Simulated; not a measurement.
**Energy profile**

The step: CH₅N ([CH3][NH2]) + SiF₂ → CH₅F₂NSi ([CH3][NH][SiH]([F])[F]); bonds formed: Si1–H4; dative contacts that become bonds: Si1–N5; bonds broken: H4–N5 (atoms numbered as in the saddle structure below).

| atom | x (Å) | y (Å) | z (Å) |
| --- | --- | --- | --- |
| Si1 | -0.5324 | -0.1463 | -1.6045 |
| F2 | 0.2730 | -1.3586 | -2.2836 |
| F3 | -1.7652 | -0.8685 | -0.8654 |
| H4 | -0.2778 | 1.3232 | -0.9639 |
| N5 | 0.3987 | 0.4077 | -0.1273 |
| C6 | 0.1860 | 0.0632 | 1.2754 |
| H7 | 1.3563 | 0.6765 | -0.3360 |
| H8 | -0.8733 | -0.1442 | 1.4266 |
| H9 | 0.7476 | -0.8348 | 1.5480 |
| H10 | 0.4869 | 0.8818 | 1.9310 |

Electronic energies by CCSD(T) at an estimated basis limit (MP2 extrapolated from triple and quadruple zeta, plus CCSD(T) − MP2 in triple zeta), on PBE0-D4/def2-TZVP structures; CH5F2NSi, closed shell; no counterpoise correction. Basis: def2-TZVPP and def2-QZVPP; cores frozen in the correlated methods. Extrapolation: Hartree–Fock as exp(−7.88 √X), correlation as X^−2.97.

Question: Give the profile in kcal/mol, counted from the separated reactants. (An estimate is asked for; the value comes from the calculation.)

Answer: By the calculation:
```json
{"point": "separated: SiF2 (linked as [F][Si][F]; Si1, F2, F3; singlet) + CH5N (linked as [CH3][NH2]; H4, N5, C6, H7, H8, H9, H10; singlet)", "kcal/mol": "0.00"}
{"point": "start structure", "kcal/mol": "-21.33"}
{"point": "saddle", "kcal/mol": "21.73"}
{"point": "end structure", "kcal/mol": "-53.41"}
```

No T1 diagnostic of these runs exceeds 0.015. The restricted Hartree–Fock reference is unstable towards an unrestricted one at one or more of these structures.

Losses and insertions of silylenes and their heavier kin drive the gas-phase chemistry of silicon and germanium vapour deposition.

For scale, one of the runs: CCSD(T)/def2-TZVPP, 236 basis functions, launched by `dft run in.yaml --threads 4 --pin off --events-out ev --progress --plain --max-ram 9574MiB`. Hardware: 4 CPU threads of an Intel Xeon, shared host. Wall time 2.9 min; peak host memory 4.6 GiB.
